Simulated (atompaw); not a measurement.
## Scattering properties, PAW (atompaw) potential for americium (Am)

- Element: Am (Z = 95)
- Generator: atompaw 4.2.0.5
- Type: PAW
- Functional: PBE
- Relativity: scalar-relativistic
- Frozen core: [Xe] 4f14 5d10
- Valence charge: 17
- Reference configuration: 5f6 6s2 6p6 6d1 7s2 7p0
- Partial waves: 6s (bound): rc 1.70 bohr; 7s (bound): rc 2.80 bohr; 6p (bound): rc 1.80 bohr; 7p (bound, empty): rc 2.95 bohr; 6d (bound): rc 2.95 bohr; 6d channel at 2.3 Ry: rc 2.95 bohr; 5f (bound): rc 2.95 bohr; 5f channel at 0.05 Ry: rc 2.95 bohr
- Local potential: troulliermartins scheme with l = 4 at 0 Ry, radius 2.35 bohr
- Core correction: smooth core density matched at 2.55 bohr
- Augmentation charge: sinc compensation charge, radius 2.20 bohr; PAW radius 2.95 bohr; waves and projectors: custom polynom vanderbiltortho

The phase is arctan(r·u′/u) with u = r·R(r), unwrapped; energies in Ry, scanned from -6 to 5 Ry. A pole is an energy at which the radial function vanishes at the test radius. The pseudo phase is shifted by a multiple of π to meet the all-electron one at the reference energy, and phase errors are pseudo minus all-electron; the curves can meet again beyond the range given. Levels narrower than the energy grid can be missing from the lists of poles.

```
channel  radius (bohr)  reference energy (Ry)  poles, all-electron      poles, pseudo  unbroken range about the reference energy with phases within 0.05 rad  phase error 1 Ry above the reference energy (rad)
      s           2.96                  -0.33          -3.93, 2.31  -3.93, 1.64, 3.25                                                              below 1.4                                             -0.018
      p           2.96                  -0.08          -1.66, 4.19        -1.66, 2.45                                                              below 0.8                                             -0.074
      d           2.96                  -0.15                 0.83               0.83                                                        the whole range                                             -0.000
      f           2.96                  -0.44          -0.37, 3.91        -0.37, 4.50                                                              below 1.5                                             +0.001
```

Phases in the d channel:

| E (Ry) | all-electron | pseudo |
| --- | --- | --- |
| -6.00 | 1.430 | 1.429 |
| -5.52 | 1.423 | 1.423 |
| -5.04 | 1.416 | 1.415 |
| -4.56 | 1.407 | 1.407 |
| -4.08 | 1.397 | 1.396 |
| -3.60 | 1.384 | 1.384 |
| -3.12 | 1.368 | 1.367 |
| -2.64 | 1.346 | 1.346 |
| -2.16 | 1.316 | 1.316 |
| -1.68 | 1.270 | 1.269 |
| -1.20 | 1.183 | 1.183 |
| -0.72 | 0.955 | 0.955 |
| -0.24 | -0.205 | -0.205 |
| 0.24 | -1.312 | -1.313 |
| 0.72 | -1.541 | -1.541 |
| 1.20 | -1.645 | -1.645 |
| 1.68 | -1.726 | -1.726 |
| 2.16 | -1.819 | -1.819 |
| 2.64 | -1.973 | -1.973 |
| 3.12 | -2.372 | -2.378 |
| 3.60 | -3.544 | -3.574 |
| 4.08 | -4.247 | -4.267 |
| 4.56 | -4.463 | -4.478 |

Cost: the atompaw run behind this needed 11 s on one thread (processor not recorded).
